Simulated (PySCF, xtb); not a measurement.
B(OMe)(PH2)2 (CH₇BOP₂), SMILES COB(P)P. Other conformers were not sampled.

Harmonic wavenumbers (cm⁻¹) from GFN2-xTB (xtb 6.7.1) at its own minimum, in rising order: 93, 128, 134, 165, 176, 180, 323, 369, 449, 645, 713, 754, 757, 860, 986, 1121, 1122, 1133, 1137, 1312, 1408, 1454, 1462, 2313, 2320, 2399, 2412, 2929, 2973, 2990.

Task: What does B3LYP-D3(BJ)/def2-SVP (PySCF) give at its own minimum? (Estimate from the structure and the level; the computed values follow.)

Result: 102, 129, 159, 165, 195, 214, 347, 395, 448, 580, 682, 738, 756, 917, 1028, 1094, 1108, 1169, 1188, 1360, 1466, 1476, 1491, 2385, 2396, 2410, 2417, 3016, 3099, 3135. Paired by order, the mean absolute difference is 39 cm⁻¹ and the zero-point energies are 50.4 and 51.6 kcal/mol.
